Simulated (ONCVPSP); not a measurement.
# Building the ONCV potential for Ba (BLYP, non-relativistic).

Input for ONCVPSP 4.0.1:

```
# ATOM AND REFERENCE CONFIGURATION
# atsym  z   nc   nv     iexc    psfile
  Ba 56.00   11    1  -106131      upf
#
#   n    l    f
    1    0    2.00
    2    0    2.00
    2    1    6.00
    3    0    2.00
    3    1    6.00
    3    2   10.00
    4    0    2.00
    4    1    6.00
    4    2   10.00
    5    0    2.00
    5    1    6.00
    6    0    1.00
#
# PSEUDOPOTENTIAL AND OPTIMIZATION
# lmax
    2
#
#   l,   rc,      ep,       ncon, nbas, qcut
    0    3.65    0.00    3    7    1.70
    1    3.40    0.07    4    9    2.50
    2    2.85    0.02    4    7    2.90
#
# LOCAL POTENTIAL
# lloc, lpopt,  rc(5),   dvloc0
    4    5    2.25   -1.00
#
# VANDERBILT-KLEINMAN-BYLANDER PROJECTORs
# l, nproj, debl
    0    3    3.40
    1    2    2.70
    2    3    1.70
#
# MODEL CORE CHARGE
# icmod, fcfact, rcfact
    1    0.35    0.00
#
# LOG DERIVATIVE ANALYSIS
# epsh1, epsh2, depsh
   -2.00    5.00    0.02
#
# OUTPUT GRID
# rlmax, drl
    6.00    0.01
#
# TEST CONFIGURATIONS
# ncnf
    4
# nvcnf
#   n    l    f
    1
    6    0    2.00
#
    1
    6    0    1.50
#
    2
    6    0    1.00
    6    1    1.00
#
    2
    6    0    0.00
    5    2    1.00
#
```

Command:

```bash
oncvpspnr.x < Ba.dat > Ba.out
```

The program printed (shortened: citation, most of the input echo, consistency checks and plot data are left out):

```
ONCVPSP  (Optimized Norm-Conservinng Vanderbilt PSeudopotential)
scalar-relativistic version 4.0.1

#   n    l    f        energy (Ha)
    1    0    2.00    -1.3074216E+03
    2    0    2.00    -2.0122513E+02
    2    1    6.00    -1.8989696E+02
    3    0    2.00    -4.2597187E+01
    3    1    6.00    -3.7750005E+01
    3    2   10.00    -2.8722848E+01
    4    0    2.00    -8.4706016E+00
    4    1    6.00    -6.7018628E+00
    4    2   10.00    -3.6262224E+00
    5    0    2.00    -1.3467296E+00
    5    1    6.00    -8.8726608E-01
    6    0    1.00    -2.6925680E-01

Reference configufation results
  iterations    28
  all-electron total energy (Ha)   -7.88619970D+03

Begin loop to  construct optimized pseudo wave functions
and semi-local pseudopoentials for all angular momenta

   Wellstate for l =  0  n = 10
     eigenvalue =   3.1307
     asymptotic potential =   3.6307
     half-point radius =  6.1102

   Wellstate for l =  0  n = 12
     eigenvalue =   6.5307
     asymptotic potential =   7.0307
     half-point radius =  5.8125

Calculating optimized projector #   1

 for l=   0

    Fraction of norm inside rc  0.294173
    Optimizing pswf for qcut=   1.70 a_B^-1,  ecut=   1.44 Ha
    Residual kinetic energy error=  3.12D-04 Ha
 ERROR pspot:  first pseudo wave function has node,          program will stop
 ERROR pspot: try changing psp parameters for this l
```

oncvpspnr.x prints “scalar-relativistic version” in its banner although the run is non-relativistic.

The run stopped because the optimised pseudo-wave of the first projector has a node, so the radial equation cannot be inverted for a potential.

The run took about 1 s on one core of a shared server CPU.
